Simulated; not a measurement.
The numbers below are computed, except where a source is named.
Species: neutral moscovium. Configuration: [Rn] 5f14 6d10 7s2 7p3 (a chosen configuration; the ground configuration is not known).

Level of theory: Dirac Kohn-Sham, BLYP, spin-unpolarised, spherical densities, point nucleus; open shells are shared between the two j in proportion to 2j + 1 (a radial shooting solver on a logarithmic mesh with Libxc functionals).

Energy parts (hartree):
part                        energy
total                  -51225.2533
kinetic                 78346.3625
electron-nucleus      -146817.1916
Hartree                 17995.8678
exchange-correlation     -750.2920

Orbitals (lengths in bohr, moments of r in powers of bohr; <r^-3> diverges for s and p1/2; r(90%) holds 90 % of the orbital's charge):
orbital  occ.  eigenvalue (hartree)       <r>  r(90%)       <r^4>  <r^-3>
1s1/2       2             -7651.819  0.009182  0.0177   5.047e-08       -
2s1/2       2             -1577.320   0.03775  0.0615   5.931e-06       -
2p1/2       2             -1527.256   0.02917  0.0517   3.090e-06       -
2p3/2       4             -1058.247   0.04325  0.0706  0.00001039   82200
3s1/2       2             -424.9519    0.1009   0.151   0.0002174       -
3p1/2       2             -403.2159   0.09337   0.144   0.0001764       -
3p3/2       4             -289.1211    0.1185   0.178   0.0004219   22650
3d3/2       4             -259.8077    0.1008   0.157   0.0002520    4111
3d5/2       6             -241.2330    0.1075   0.166   0.0003116    2666
4s1/2       2             -123.1310    0.2169   0.312    0.004087       -
4p1/2       2             -112.9562    0.2129   0.310    0.003958       -
4p3/2       4             -80.15177    0.2584   0.373    0.008333    6725
4d3/2       4             -65.80651    0.2495   0.368    0.007807    1201
4d5/2       6             -60.73463    0.2612   0.384    0.009269   748.7
4f5/2       6             -41.94717    0.2402   0.365    0.007415   205.5
4f7/2       8             -40.44183    0.2456   0.372    0.008028   185.0
5s1/2       2             -32.94987    0.4274   0.602     0.05809       -
5p1/2       2             -28.45520    0.4346   0.616     0.06354       -
5p3/2       4             -18.87354    0.5225   0.739      0.1318    1958
5d3/2       4             -12.76264    0.5491   0.790      0.1697   318.9
5d5/2       6             -11.44954    0.5743   0.826      0.2028   194.6
6s1/2       2              -6.49738    0.8592    1.21      0.9399       -
6p1/2       2              -4.84327    0.9132    1.29       1.231       -
5f5/2       6              -4.17835    0.6507   0.973      0.3900   41.07
5f7/2       8              -3.88715    0.6660   0.997      0.4292   36.35
6p3/2       4              -2.70822     1.137    1.62       3.012   408.5
6d3/2       4              -0.87811     1.422    2.10       8.570   45.68
6d5/2       6              -0.69750     1.525    2.26       11.68   26.01
7s1/2       2              -0.67321     2.052    2.96       33.79       -
7p1/2       1              -0.30964     2.507    3.73       84.96       -
7p3/2       2              -0.11839     3.660    5.59       426.1   28.36

The highest occupied level is 7p3/2 at -3.222 eV. The density falls to 0.001 e/bohr^3 at r = 4.93 bohr. Summed over all electrons, <r^2> = 97.52 bohr^2, which gives a Langevin (diamagnetic) susceptibility term of -77.2 x 10^-6 cm^3/mol.

The run behind this needed 0.25 s of wall time on one thread of Arm Neoverse V2. The host was shared, so the time is rough.
